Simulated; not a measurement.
Problem. Calculated with a radial shooting solver on a logarithmic mesh with Libxc functionals: scalar-relativistic Kohn-Sham, LDA (Slater exchange, Perdew-Wang correlation), spin-unpolarised, spherical densities, finite nucleus; Fermi nuclear charge, rms radius of each element as measured or else 0.836 A^(1/3) + 0.57 fm. Response by self-consistent Sternheimer equations with the Hartree and adiabatic LDA kernel, the relativistic mass of each level held fixed and spin-orbit coupling left out. For heavy and open-shell atoms this level of theory can miss by tens of per cent. Rank Cr, Be, Md+, In+, P+ (NIST ground configurations) by static dipole polarisability, largest first.

Solution. Cr 75.28, Be 43.78, Md+ 42.96, In+ 22.77, P+ 14.71 bohr^3.

Timing: 5 timed runs behind this needed 0.07 to 0.89 s of wall time each (median 0.31 s), on one thread (processor not recorded).
